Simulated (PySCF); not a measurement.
Isomers of C7H14SSi, mass 158.059 u with the commonest isotopes. Method used: PySCF 2.14.0, PBE0-D3(BJ)/def2-SVP geometry optimisation, gas phase. One conformer each, none proved a minimum here; rigid rotors.

**Question.** Order these by rotational constant B, largest first.
A. `[SiH3:1][S:2][C@@H:3]1[CH2:4][C@H:5]2[CH2:6][CH2:7][CH2:8][C@@H:9]12` with Si1–S2–C3–C4 176°, S2–C3–C4–C5 -124°, C3–C4–C5–C6 -103°, C4–C5–C6–C7 76°, C5–C6–C7–C8 37°
B. `[SiH3:1][S:2][C:3]1=[CH:4][CH2:5][CH2:6][CH2:7][CH2:8][CH2:9]1` with Si1–S2–C3–C4 103°, C3–C4–C5–C6 -60°, C4–C5–C6–C7 74°, C5–C6–C7–C8 -63°, C6–C7–C8–C9 64°
C. `[SiH3:1][S:2][C@@H:3]1[CH2:4][C:5]12[CH2:6][CH2:7][CH2:8][CH2:9]2` with Si1–S2–C3–C4 153°, S2–C3–C4–C5 -114°, C3–C4–C5–C6 110°, C4–C5–C6–C7 167°, C5–C6–C7–C8 8°

**Answer.** C (912.2 MHz), A (722.1 MHz), B (626.7 MHz).

**Question.** Order these by out-of-plane moment Σ m c² = (Ia + Ib − Ic)/2, smallest first.
A. `[SiH3:1][S:2][C:3]1=[CH:4][CH2:5][CH2:6][CH2:7][CH2:8][CH2:9]1` with Si1–S2–C3–C4 103°, C3–C4–C5–C6 -60°, C4–C5–C6–C7 74°, C5–C6–C7–C8 -63°, C6–C7–C8–C9 64°
B. `[SiH3:1][S:2][C@@H:3]1[CH2:4][C@H:5]2[CH2:6][CH2:7][CH2:8][C@@H:9]12` with Si1–S2–C3–C4 176°, S2–C3–C4–C5 -124°, C3–C4–C5–C6 -103°, C4–C5–C6–C7 76°, C5–C6–C7–C8 37°
C. `[SiH3:1][S:2][C@@H:3]1[CH2:4][C:5]12[CH2:6][CH2:7][CH2:8][CH2:9]2` with Si1–S2–C3–C4 153°, S2–C3–C4–C5 -114°, C3–C4–C5–C6 110°, C4–C5–C6–C7 167°, C5–C6–C7–C8 8°

**Answer.** B (37.73 u·Å²), A (68.76 u·Å²), C (79.12 u·Å²).

**Question.** Order these by rotational constant C, largest first.
A. `[SiH3:1][S:2][C@@H:3]1[CH2:4][C:5]12[CH2:6][CH2:7][CH2:8][CH2:9]2` with Si1–S2–C3–C4 153°, S2–C3–C4–C5 -114°, C3–C4–C5–C6 110°, C4–C5–C6–C7 167°, C5–C6–C7–C8 8°
B. `[SiH3:1][S:2][C:3]1=[CH:4][CH2:5][CH2:6][CH2:7][CH2:8][CH2:9]1` with Si1–S2–C3–C4 103°, C3–C4–C5–C6 -60°, C4–C5–C6–C7 74°, C5–C6–C7–C8 -63°, C6–C7–C8–C9 64°
C. `[SiH3:1][S:2][C@@H:3]1[CH2:4][C@H:5]2[CH2:6][CH2:7][CH2:8][C@@H:9]12` with Si1–S2–C3–C4 176°, S2–C3–C4–C5 -124°, C3–C4–C5–C6 -103°, C4–C5–C6–C7 76°, C5–C6–C7–C8 37°

**Answer.** A (723.0 MHz), C (603.3 MHz), B (574.0 MHz).

| SMILES | point group | Ia (u·Å²) | Ib (u·Å²) | Ic (u·Å²) | κ | μa (D) | μb (D) | μc (D) |
| --- | --- | --- | --- | --- | --- | --- | --- | --- |
| [SiH3]S[C@@H]1C[C@H]2CCC[C@H]21 | C1 | 213.20 | 699.92 | 837.64 | -0.87 | 1.55 | 0.91 | 0.12 |
| [SiH3]S[C@@H]1CC12CCCC2 | C1 | 303.26 | 554.00 | 699.03 | -0.60 | 1.47 | 0.35 | 0.59 |
| [SiH3]SC1=CCCCCC1 | C1 | 211.63 | 806.39 | 880.51 | -0.94 | 1.48 | 0.08 | 1.18 |

Time and hardware: 3 timed runs behind this (PBE0-D3(BJ)/def2-SVP geometry optimisation; inputs of 23 atoms) took 2.2 to 7.3 min of wall time each, on one thread of various Arm Neoverse processors. The hosts were shared with other jobs.
